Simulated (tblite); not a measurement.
Compound: C6H4NO2P.
Numbering: `[CH3:1][C:2](=[O:3])[c:4]1[p:5][cH:6][o:7][c:8]1[C:9]#[N:10]` (hydrogens: H11, H12, H13 on C1; H14 on C6)

Cartesian coordinates in Å at the GFN2-xTB level; atoms count from 1:
```
atom  x, y, z in Å
C1    -2.0850    0.1401    0.3949
C2    -1.1245   -0.9661    0.0688
O3    -1.4507   -2.1279   -0.0322
C4     0.2896   -0.6234   -0.1378
P5     1.4177   -1.9449   -0.5154
C6     2.6413   -0.7408   -0.5735
O7     2.2607    0.5143   -0.3384
C8     0.9478    0.5929   -0.0941
C9     0.4053    1.8639    0.1707
N10   -0.0415    2.8977    0.3876
H11   -3.0825   -0.2719    0.5255
H12   -1.7758    0.6480    1.3064
H13   -2.0948    0.8752   -0.4077
H14    3.6917   -0.8574   -0.7769
```

Calculated harmonic vibrations of the isolated species, GFN2-xTB (tblite), most abundant isotopes, no scaling. Errors from tens to a few hundred cm⁻¹ against measured bands are possible. One conformer, not necessarily the lowest.

Harmonic wavenumbers (cm⁻¹): 39.3, 107.8, 131.4, 163.1, 164.8, 176.8, 315.1, 393.5, 421.9, 455.5, 487.4, 560.5, 576.6, 619.6, 628.5, 700.5, 735.3, 893.3, 958.8, 987.9, 1000.6, 1040.9, 1141.0, 1240.4, 1259.9, 1285.4, 1372.1, 1446.3, 1451.8, 1476.8, 1712.1, 2359.3, 3023.4, 3032.2, 3054.3, 3123.1.

A = 1445, B = 1306, C = 689.0 MHz; mass 152.998 u (most abundant isotopes); point group Cs, symmetry number 1.

Task: What is the zero-point energy?

Result: ½Σν̃ = 19269 cm⁻¹ = 230.50 kJ/mol.

Task: Entropy at 500 K, 1 bar (ideal gas, RRHO, classical rotation)?

Result: Translation 182.34, rotation 131.52, vibration 185.68: S = 499.5 J/(mol K).

Task: And Cp and H(500 K) − H(0)?

Result: Cp = 204.29 J/(mol K), of which vibrations give 171.03 (their classical limit is 36 R = 299.3); H(500 K) − H(0) = 63.66 kJ/mol without the zero-point energy, 47.03 from vibrations.

Task: How do the functions run with temperature in this model?

Result: 
```tsv
T (K)	S (J/(mol K))	Cp (J/(mol K))	H − H(0) (kJ/mol)	G − H(0) (kJ/mol)	ln q(vib)
50	248.7	52.3	2.03	-10.40	0.48
100	292.4	75.0	5.25	-23.99	1.54
298.15	408.5	148.8	27.63	-94.16	6.30
373.15	444.5	172.2	39.69	-126.16	8.09
750	591.0	246.0	120.42	-322.84	16.40
1000	665.5	271.2	185.32	-480.21	21.23
```

q(vib) and H(0) count from the zero-point level.

Task: Which modes carry the vibrational entropy at 500 K?

Result: 39.3 cm⁻¹: 26.44; 107.8 cm⁻¹: 18.08; 131.4 cm⁻¹: 16.45; 163.1 cm⁻¹: 14.68; 164.8 cm⁻¹: 14.60; 176.8 cm⁻¹: 14.02 J/(mol K); the other 30 give 81.41 together.

Hindered rotation and anharmonicity are outside this model. Other conformers, if any are populated, would add a mixing term that is left out.
